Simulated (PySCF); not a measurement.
Several orderings of computed values.

Species are written as SMILES; each is one conformer at its optimised geometry, gas phase (atoms past krypton carry core potentials, spin–orbit coupling is left out); the electronic structure was computed with PySCF and density fitting.

Dipoles, sizes and rotational constants follow the conformer. The torsions of the flexible species, by atom-mapped SMILES:
- `[CH3:1][C:2]([CH3:3])([CH3:4])[NH:5][NH2:6]`: C1–C2–N5–N6 63°, H–N6–N5–C2 36°, H–N6–N5–C2 -85°
- `[H]/[N:1]=[CH:2]\[C:3]1=[CH:4][CH:5]=[CH:6][CH2:7][CH:8]=[CH:9]1`: N1–C2–C3–C4 175°
- `[BH2:1][CH2:2][BH:3][n:4]1[cH:5][cH:6][cH:7][cH:8]1`: B1–C2–B3–N4 -84°, C2–B3–N4–C5 1°
- `[CH3:1][O:2][C@@H:3]([CH3:4])[NH:5]`: C1–O2–C3–C4 -129°, H–N5–C3–O2 -176°
- `[H]/[C:1]=[C:2](/[C:3]#[C:4][C:5]#[N:6])[CH2:7][CH3:8]`: C1–C2–C7–C8 -112°
- `[CH2:1]=[CH:2][c:3]1[cH:4][cH:5][cH:6][cH:7][c:8]1[NH2+:9]`: C1–C2–C3–C4 -21°, H–N9–C8–C7 -1°, H–N9–C8–C7 178°
- `[OH:1][CH:2][O:3]/[CH:4]=[CH:5]/[C:6]([F:7])([F:8])[F:9]`: O1–C2–O3–C4 -175°, C2–O3–C4–C5 2°, C4–C5–C6–F7 114°, H–O1–C2–O3 -10°
- `[CH2:1]=[CH:2][C:3](=[CH2:4])[C:5](=[CH2:6])[CH2:7][C:8]#[N:9]`: C1–C2–C3–C4 173°, C2–C3–C5–C6 -64°, C3–C5–C7–C8 -70°

(1) Rank by HOMO–LUMO gap, highest first (CAM-B3LYP/def2-SVPD at PBE0-D3(BJ)/def2-SVP geometries).
A. `CC(C)(C)NN`
B. `C[O+]=[C-](C)->[Mo](<-[C-]#[O+])(<-[C-]#[O+])(<-[C-]#[O+])(<-[C-]#[O+])<-[C-]#[O+]`
C. `[H]/N=C\C1=CC=CCC=C1`
D. `BCBn1cccc1`

(2) Rank by isotropic g value, highest first (unrestricted B3LYP/pcH-1, mean-field spin–orbit at GFN2-xTB geometries).
A. `[H]/[C]=C(/C#CC#N)CC` [radical]
B. `O[CH]O/C=C/C(F)(F)F` [radical]
C. `C=Cc1ccccc1[NH2+]` [radical]
D. `[C@@H]([NH])(C)OC` [radical]

(3) Give the two extremes of that set as shifts from the free-electron value 2.002319.

(4) Rank by HOMO energy, highest first (CAM-B3LYP/def2-SVPD at PBE0-D3(BJ)/def2-SVP geometries).
A. `CC(C)(C)NN`
B. `BCBn1cccc1`
C. `C[O+]=[C-](C)->[Mo](<-[C-]#[O+])(<-[C-]#[O+])(<-[C-]#[O+])(<-[C-]#[O+])<-[C-]#[O+]`
D. `CC(C)=[O]->[Mo](<-[C-]#[O+])(<-[C-]#[O+])(<-[C-]#[O+])(<-[C-]#[O+])<-[C-]#[O+]`
E. `[H]/N=C\C1=CC=CCC=C1`

(5) Give the two extremes of that set in hartree.

(6) Rank by smallest rotational constant, highest first (GFN2-xTB).
A. `C=CC(=C)C(=C)CC#N`
B. `[H]/[C]=C(/C#CC#N)CC` [radical]
C. `CO[C@@H](C)[NH]` [radical]
D. `C=Cc1ccccc1[NH2+]` [radical]
E. `O[CH]O/C=C/C(F)(F)F` [radical]

(7) Rank by lowest triplet excitation (Tamm–Dancoff), lowest first (TDA CAM-B3LYP/def2-SVPD at PBE0-D3(BJ)/def2-SVP geometries).
A. `C[O+]=[C-](C)->[Mo](<-[C-]#[O+])(<-[C-]#[O+])(<-[C-]#[O+])(<-[C-]#[O+])<-[C-]#[O+]`
B. `BCBn1cccc1`
C. `CC(NN)(C)C`
D. `CC(C)=[O]->[Mo](<-[C-]#[O+])(<-[C-]#[O+])(<-[C-]#[O+])(<-[C-]#[O+])<-[C-]#[O+]`

(8) Give the two extremes of that set in kJ/mol.

(9) Rank by static isotropic polarisability, lowest first (CAM-B3LYP/def2-SVPD at PBE0-D3(BJ)/def2-SVP geometries).
A. `BCBN1C=CC=C1`
B. `CC(C)(C)NN`
C. `C[O+]=[C-](C)->[Mo](<-[C-]#[O+])(<-[C-]#[O+])(<-[C-]#[O+])(<-[C-]#[O+])<-[C-]#[O+]`
D. `[H]/N=C\C1=CC=CCC=C1`

(10) By how much do the two ends of that ranking differ?

## Answers

(1) A (9.25 eV), C (7.16 eV), D (6.99 eV), B (6.47 eV).

(2) D (2.00438), B (2.00290), C (2.00269), A (2.00217).

(3) `[H]/[C]=C(/C#CC#N)CC` [doublet state]: -150 ppm; `CO[C@@H](C)[NH]` [doublet state]: +2060 ppm.

(4) D (-7.27 eV), C (-7.48 eV), B (-7.81 eV), E (-7.93 eV), A (-8.06 eV).

(5) `CC(C)(C)NN`: -0.296 Eh; `CC(C)=[O]->[Mo](<-[C-]#[O+])(<-[C-]#[O+])(<-[C-]#[O+])(<-[C-]#[O+])<-[C-]#[O+]`: -0.267 Eh.

(6) C (3.161 GHz), A (1.234 GHz), D (0.979 GHz), B (0.842 GHz), E (0.617 GHz).

(7) D (2.68 eV), A (2.99 eV), B (3.40 eV), C (6.18 eV).

(8) `CC(C)=[O]->[Mo](<-[C-]#[O+])(<-[C-]#[O+])(<-[C-]#[O+])(<-[C-]#[O+])<-[C-]#[O+]`: 258 kJ/mol; `CC(C)(C)NN`: 596 kJ/mol.

(9) B (68.4 au), A (93.2 au), D (104.2 au), C (170.7 au).

(10) By 102.3 au, between `C[O+]=[C-](C)->[Mo](<-[C-]#[O+])(<-[C-]#[O+])(<-[C-]#[O+])(<-[C-]#[O+])<-[C-]#[O+]` and `CC(C)(C)NN`.

Cost: 10 timed runs behind this (inputs of 13 to 21 atoms) needed 28 s to 2.8 min of wall time each (median 96 s), on 1 to 2 threads of various AMD EPYC, Arm Neoverse and Intel Xeon processors. For example: TDDFT PBE0/def2-SVPD (18 atoms), 47 s on one thread; TDDFT CAM-B3LYP/def2-SVPD (5 runs, 17 to 21 atoms), 47 s to 2.8 min each on 1 to 2 threads. The times give a sense of scale, and aren't a controlled comparison. The hosts were shared with other jobs.
